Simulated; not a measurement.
The numbers below are computed, except where a source is named.
Species: Pr4+. Configuration: [Xe] 4f1 (the NIST ground configuration). Level of theory: scalar-relativistic Kohn-Sham, PBEsol, spin-unpolarised, spherical densities, finite nucleus; Fermi nuclear charge, rms radius 4.8919 fm (a radial shooting solver on a logarithmic mesh with Libxc functionals).

Local quantities along the radius. ELF = 1/(1 + alpha^2) is the electron localisation function; alpha = (tau - tau_W)/tau_unif compares the Pauli kinetic energy density with that of the uniform gas; 4 pi r^2 rho is in e/bohr; -r V(r) is the screened charge that the Kohn-Sham potential presents (atomic units). tau is taken from the large components.

r (bohr)    ELF    alpha  4 pi r^2 rho  -r V(r)
0.001539  0.999  0.02478         6.054    58.53
0.001777  0.999  0.02545         7.633    58.46
0.002069  0.999  0.02643         9.702    58.36
0.00239   0.999  0.02766         12.11    58.26
0.002782  0.999  0.02937         15.21    58.13
0.003213  0.999  0.03148         18.75    57.99
0.00374   0.999  0.03436         23.17    57.82
0.004319  0.999  0.03793         28.06    57.63
0.005029  0.998  0.04289         33.95    57.40
0.005807  0.998  0.04915         40.15    57.15
0.006761  0.997  0.05810         47.21    56.85
0.007808  0.995  0.06982         54.14    56.53
0.00909   0.992  0.08732         61.32    56.13
0.0105    0.988   0.1114         67.53    55.71
0.01222   0.978   0.1492         72.89    55.20
0.01411   0.960   0.2040         76.33    54.66
0.01643   0.920   0.2942         77.82    54.01
0.01898   0.845   0.4280         77.13    53.32
0.02191   0.716   0.6292         74.77    52.55
0.02551   0.540   0.9231         71.46    51.64
0.02946   0.398    1.230         68.96    50.69
0.0343    0.327    1.435         68.70    49.57
0.03961   0.343    1.383         71.95    48.41
0.04611   0.442    1.123         79.26    47.08
0.05326   0.578   0.8541         88.49    45.70
0.062     0.696   0.6615         97.63    44.12
0.0716    0.745   0.5850         102.3    42.49
0.08336   0.723   0.6195         100.4    40.65
0.09627   0.618   0.7858         92.76    38.78
0.1121    0.446    1.114         82.47    36.70
0.1294    0.340    1.393         76.08    34.64
0.1507    0.371    1.302         76.79    32.41
0.174     0.522   0.9576         83.09    30.25
0.2026    0.686   0.6765         88.66    27.95
0.234     0.755   0.5704         85.55    25.76
0.2724    0.712   0.6354         71.06    23.49
0.3145    0.505   0.9898         52.23    21.38
0.3662    0.239    1.785         36.96    19.18
0.4229    0.229    1.837         32.42    17.22
0.4884    0.476    1.048         35.23    15.38
0.5686    0.717   0.6279         38.24    13.50
0.6566    0.754   0.5712         35.60    11.84
0.7644    0.649   0.7355         27.46    10.27
0.8828    0.436    1.138         18.99    8.974
1.028     0.280    1.603         12.96    7.828
1.187     0.340    1.394         10.30    6.986
1.382     0.589   0.8353         8.839    6.295
1.596     0.764   0.5562         7.174    5.773
1.858     0.799   0.5009         4.852    5.338
2.146     0.729   0.6102         2.724    4.997
2.498     0.521   0.9594         1.160    4.688
2.885     0.238    1.791        0.4033    4.516
3.358     0.053    4.236       0.09904    4.425
3.878     0.007    11.85       0.01910    4.300
4.515     0.000    45.59      0.002288    4.164
5.214     0.000    217.4     0.0002025    4.078

On this mesh the ELF has minima near r = 0.034, 0.13, 0.42, 1.0 bohr, which separate the shells, and maxima near 0.072 (0.75), 0.23 (0.75), 0.66 (0.75), 1.9 (0.80).

Timing: the calculation behind this took 0.17 s (wall time) on one thread (processor not recorded).
